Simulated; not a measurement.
One start relaxed at several levels (unnamed code in def2-TZVP; PBE unrestricted, r2SCAN unrestricted, B3LYP (VWN5) unrestricted, PBE0 unrestricted): BH3(SMe2), multiplicity 1.

```xyz
13

B      1.3336     0.3654     1.0170
H      2.0187    -0.5819     1.3230
H      1.6876     0.8448     0.0358
H      1.1587     1.1001     1.9351
C     -0.0933    -1.4320    -0.8116
S     -0.4243    -0.3995     0.6919
C     -1.2596     0.9965    -0.1417
H      0.4491    -0.8139    -1.5165
H     -1.0559    -1.7158    -1.2334
H      0.4726    -2.2587    -0.5007
H     -0.6213     1.4386    -0.8930
H     -1.4183     1.7385     0.6515
H     -2.2477     0.7177    -0.5573
```
Charge 0, spin multiplicity 1.

Bonds are judged by distance (1.2 times the sum of covalent radii, 1.32 for bridging hydrogen, 1.5 where pieces are held stiffly; atoms across a flat four-ring of two O, N, S or halogen bridges, and doubly bridged s-block atoms, are not joined).

```json
[
 {"level": "PBE", "first stationary point": "minimum", "lowering from it (kcal/mol)": "0.0", "final structure": "same bonds, four-coordinate with largest angles of 115° and 115°", "point group": "Cs", "B–S bonds (Å)": "1.929", "C–S bonds (Å)": "1.808", "B–H bonds (Å)": "1.216 to 1.217", "lowest mode (cm⁻¹)": "169", "rough cost (core-s, shared machine)": "600"},
 {"level": "r2SCAN", "first stationary point": "minimum", "lowering from it (kcal/mol)": "0.0", "final structure": "same bonds, four-coordinate with largest angles of 115° and 115°", "point group": "Cs", "B–S bonds (Å)": "1.930", "C–S bonds (Å)": "1.799", "B–H bonds (Å)": "1.209 to 1.211", "lowest mode (cm⁻¹)": "169", "rough cost (core-s, shared machine)": "900"},
 {"level": "B3LYP (VWN5)", "first stationary point": "minimum", "lowering from it (kcal/mol)": "0.0", "final structure": "same bonds, four-coordinate with largest angles of 115° and 115°", "point group": "Cs", "B–S bonds (Å)": "1.961", "C–S bonds (Å)": "1.808", "B–H bonds (Å)": "1.206 to 1.207", "lowest mode (cm⁻¹)": "168", "rough cost (core-s, shared machine)": "1000"},
 {"level": "PBE0", "first stationary point": "minimum", "lowering from it (kcal/mol)": "0.0", "final structure": "same bonds, four-coordinate with largest angles of 115° and 115°", "point group": "Cs", "B–S bonds (Å)": "[?]", "C–S bonds (Å)": "[?]", "B–H bonds (Å)": "[?]", "lowest mode (cm⁻¹)": "[?]", "rough cost (core-s, shared machine)": "900"}
]
```

Q: Estimate the withheld PBE0 entries.

A: 
- PBE0, B–S bonds (Å): 1.926
- PBE0, C–S bonds (Å): 1.789
- PBE0, B–H bonds (Å): 1.210 to 1.212
- PBE0, lowest mode (cm⁻¹): 172

No other multiplicity that converged ends lower. At the end point <S²> = 0.00.
